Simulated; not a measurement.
Reaction (ligand exchange at the Si–C bond): `CC(C)[SiH3]` + `O[AsH2]` → `O[AsH][SiH3]` + propane

Computed with an electronic-structure code on PBE0-D4/def2-TZVP structures; ΔE is electronic, products minus reactants. CCSD(T)/CBS is the MP2 limit (def2-TZVPP, def2-QZVPP) plus CCSD(T) − MP2 in def2-TZVPP, frozen cores. Functionals use def2-TZVPP. For As outer-core shells are correlated without core-valence functions, which leaves a few kJ/mol of doubt a bond. Scalar relativity is left out up to krypton. Each species was taken in one conformer, which may not be the lowest.

| species | r2SCAN energy (Eh) |
| --- | --- |
| `CC(C)[SiH3]` | -409.77233 |
| `O[AsH2]` | -2312.88193 |
| `O[AsH][SiH3]` | -2603.56689 |
| `CCC` | -119.10273 |

Q: Work out ΔE.

A: ΔE = (-2603.56689) + (-119.10273) − (-409.77233) − (-2312.88193) = -0.01536 Eh = -9.6 kcal/mol. CCSD(T)/CBS gives -8.5 kcal/mol.

Q: What do rigid-rotor, harmonic-oscillator terms from PBE0-D4/def2-TZVP frequencies (298.15 K, 1 bar) make of the CCSD(T)/CBS value? (An estimate is asked.)

A: Computed: ΔZPE = +1.7 kcal/mol, ΔH = -6.7 kcal/mol, ΔS = 3 J/(mol·K), ΔG = -6.9 kcal/mol.

Largest T1 diagnostic among the species: 0.012.

At CCSD(T), def2-SVP lies +1.2 kcal/mol from the extrapolated value and def2-TZVPP +0.5 kcal/mol. From BLYP to BHLYP (50 % exact exchange), in def2-TZVPP and without D4, ΔE moves by +1.3 kcal/mol.

Wall times of runs on species here (5 to 14 atoms): PBE0-D4/def2-TZVPP single point (4 runs), 1.1 to 3.5 s each; PBE0-D4/def2-TZVP relaxation (4 runs), 8 to 26 s each; MP2/def2-QZVPP single point (4 runs), 6.5 to 22 s each; PBE0-D4/def2-TZVP vibrational analysis (4 runs), 28 s to 2.5 min each. They ran on 2 to 4 threads of AMD EPYC 7B13 or Arm Neoverse V1 (where recorded). Some hosts were shared, and the program was a development build.
